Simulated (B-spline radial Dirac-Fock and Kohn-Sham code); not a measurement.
Method: a relativistic independent-particle model: LDA orbitals of the hole state, radiative multipoles to third order, Auger rates from the Coulomb interaction with a continuum orbital, Dirac-Fock energies. Computed with a radial atomic solver. Free neutral atoms.

Problem. Order these holes by fluorescence yield, smallest first.
A. Nb L3 (2p3/2)
B. Og M5 (3d5/2)
C. Gd L3 (2p3/2)
D. Hf L2 (2p1/2)
E. Mt L3 (2p3/2)

Solution. A (0.0342), B (0.109), C (0.166), D (0.262), E (0.582).
